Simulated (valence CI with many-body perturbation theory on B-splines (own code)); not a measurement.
## From CI to CI+MBPT in Sg57+

Computed by relativistic CI+MBPT: three valence electrons over a frozen Dirac-Fock core [Kr] 4d10, radial functions for each j: 8 s, 8 p, 9 d, 9 f, 6 g, 3 h, 2 i, with the one-electron correlation potential Σ1, the two-electron term Σ2, the three-electron term Σ3, Breit, model QED; selected CI, second order for the rest (own B-spline code, finite nucleus).

The last digits are not significant, and no measured levels were compared; by estimate large intervals hold to a few tenths of a per cent, small ones and those within an open d or f shell to about a per cent. Core correlation moves these levels by up to 10000 cm⁻¹, and in measured spectra 5 to 20 % of such shifts remained as error; rates that hang on mixing are uncertain with them. Only levels of the ground parity were solved; by the run's estimate the other parity begins above the list, which can be wrong where configurations are misplaced. The start configuration was taken from a lighter ion of the sequence.

Each rung adds one term. CI alone is the Dirac-Coulomb CI over the frozen core; QED comes last and gives the full result, which names the levels. Energies are above (4f5/2^3) J=9/2 on the same rung, in cm⁻¹.

Levels are named by their leading jj configuration (3d3/2^4 stands for four electrons in 3d with j = 3/2), which in mixed levels can hold well under half, so a name can repeat and another be missing. Letters in brackets count levels of one name in rising energy.

| Level | CI alone | + Σ1 | + Σ2 | + Σ3 | + Breit | Full |
| --- | --- | --- | --- | --- | --- | --- |
| (4f5/2^3) J=3/2 | 74835 | 74918 | 69891 | 70568 | 74640 | 74650 |
| (4f5/2^3) J=5/2 | 124304 | 124463 | 118894 | 119204 | 123602 | 123633 |
| (4f5/2^2 4f7/2) J=11/2 [a] | 251388 | 253033 | 255469 | 255612 | 247421 | 248361 |
| (4f5/2^2 4f7/2) J=9/2 [a] | 289764 | 291431 | 292368 | 292180 | 285169 | 286100 |
| (4f5/2^2 4f7/2) J=13/2 | 322616 | 324372 | 325071 | 325240 | 313150 | 314119 |
| (4f5/2^2 4f7/2) J=5/2 [a] | 318177 | 319891 | 318205 | 318426 | 314611 | 315556 |
| (4f5/2^2 4f7/2) J=3/2 [a] | 319360 | 321078 | 319345 | 320499 | 317478 | 318424 |
| (4f5/2^2 4f7/2) J=7/2 [a] | 322992 | 324712 | 324183 | 323960 | 318045 | 318990 |
| (4f5/2^2 4f7/2) J=15/2 | 361004 | 362792 | 361568 | 361784 | 347184 | 348150 |
| (4f5/2^2 4f7/2) J=7/2 [b] | 358140 | 359926 | 356798 | 357023 | 353349 | 354316 |
| (4f5/2^2 4f7/2) J=5/2 [b] | 378653 | 380418 | 375235 | 375964 | 373670 | 374609 |
| (4f5/2^2 4f7/2) J=1/2 | 379428 | 381210 | 376081 | 377271 | 373933 | 374881 |
| (4f5/2^2 4f7/2) J=3/2 [b] | 380172 | 381943 | 376888 | 377822 | 374870 | 375813 |
| (4f5/2^2 4f7/2) J=11/2 [b] | 387512 | 389309 | 385391 | 386299 | 376929 | 377885 |
| (4f5/2^2 4f7/2) J=9/2 [b] | 417803 | 419706 | 414059 | 414333 | 406541 | 407544 |
| (4f5/2^2 4f7/2) J=7/2 [c] | 531144 | 533290 | 524334 | 524930 | 520818 | 521908 |
| (4f5/2 4f7/2^2) J=13/2 [a] | 533178 | 536461 | 540357 | 540515 | 523930 | 525789 |
| (4f5/2 4f7/2^2) J=9/2 [a] | 571965 | 575312 | 577432 | 577179 | 563402 | 565278 |
| (4f5/2 4f7/2^2) J=15/2 | 587884 | 591278 | 593319 | 593591 | 573213 | 575111 |

**Question.** How does the ionisation energy move along the ladder, and which term matters most?

**Answer.** CI alone 3446.2, + Σ1 3450.3, + Σ2 3458.2, + Σ3 3458.2, + Breit 3456.5, + QED 3456.8 eV. The largest step is Σ2, 7.8 eV.

Run time: the run behind this took 1.7 min on one thread of Arm Neoverse V1. The host was shared with other jobs.
